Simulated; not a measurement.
Z-matrix (Å, degrees):
```
Ge
Ge 1 2.4591
Ge 2 2.4578 1 106.87
Cl 3 2.2204 2 105.65 1 180.00
Ge 3 2.4571 4 108.89 2 123.22
H 5 1.5507 3 112.40 4 -49.62
H 5 1.5583 6 108.58 3 -118.50
H 6 2.1526 5 132.62 7 179.91
Ge 8 1.5525 6 134.94 5 2.16
H 9 1.5594 8 107.96 6 179.44
Ge 9 2.4525 8 112.34 6 60.99
H 11 1.5596 9 110.25 8 50.86
Ge 9 2.4541 8 112.12 6 -62.41
H 13 1.5621 9 109.69 8 -51.19
Ge 13 2.4541 14 109.69 9 114.29
H 15 1.5525 13 112.12 14 51.19
H 15 1.5594 16 107.96 13 118.15
Ge 15 2.4525 16 112.34 17 118.45
H 18 1.5596 15 110.25 16 -50.86
H 16 2.1526 15 134.94 17 -179.44
Ge 20 1.5507 16 132.62 15 -2.16
H 21 1.5583 20 108.58 16 -179.91
Ge 11 2.4551 12 110.17 2 122.43
H 23 1.5528 11 112.23 12 -50.03
H 23 1.5597 24 107.94 11 -118.12
Ge 3 2.4571 4 108.89 2 -123.22
H 26 1.5507 3 112.40 4 49.62
H 26 1.5583 27 108.58 3 118.50
H 27 2.1526 26 132.62 28 -179.91
Ge 29 1.5525 27 134.94 26 -2.16
H 30 1.5594 29 107.96 27 -179.44
Ge 30 2.4525 29 112.34 27 -60.99
H 32 1.5596 30 110.25 29 -50.86
Ge 30 2.4541 29 112.12 27 62.41
H 34 1.5621 30 109.69 29 51.19
Ge 34 2.4541 35 109.69 30 -114.29
H 36 1.5525 34 112.12 35 -51.19
H 36 1.5594 37 107.96 34 -118.15
Ge 36 2.4525 37 112.34 38 -118.45
H 39 1.5596 36 110.25 37 50.86
H 37 2.1526 36 134.94 38 179.44
Ge 41 1.5507 37 132.62 36 2.16
H 42 1.5583 41 108.58 37 179.91
Ge 32 2.4551 33 110.17 2 -122.43
H 44 1.5528 32 112.23 33 50.03
H 44 1.5597 45 107.94 24 -180.00
Ge 42 2.4571 41 112.40 37 -61.58
Cl 47 2.2204 42 108.89 41 -49.62
Ge 47 2.4578 48 105.65 21 123.22
Ge 21 2.4595 20 113.27 16 -60.00
H 50 1.5620 21 109.40 20 -51.63
Ge 50 2.4546 51 109.61 21 113.18
H 52 1.5524 50 112.09 51 51.17
H 52 1.5594 53 107.99 50 118.23
Ge 52 2.4546 53 112.09 54 118.23
H 55 1.5620 52 109.61 53 -51.17
H 53 2.1573 52 133.70 54 180.00
Ge 57 1.5524 53 133.70 52 0.00
H 58 1.5594 57 107.99 53 180.00
Ge 58 2.4546 57 112.09 53 -61.77
H 60 1.5620 58 109.61 57 -51.17
Ge 58 2.4546 57 112.09 53 61.77
H 62 1.5620 58 109.61 57 51.17
Ge 1 2.4610 2 109.76 3 60.60
Ge 1 2.4610 2 109.76 3 -60.60
```
Charge 0, multiplicity 1.

Problem. Give the HOMO–LUMO gap, dipole moment and LUMO at the level PBE-D3(BJ)/def2-SVP.

Solution. 
```
Property          Value
-------------  --------
HOMO–LUMO gap   3.40 eV
dipole moment    1.54 D
LUMO           -2.53 eV
```
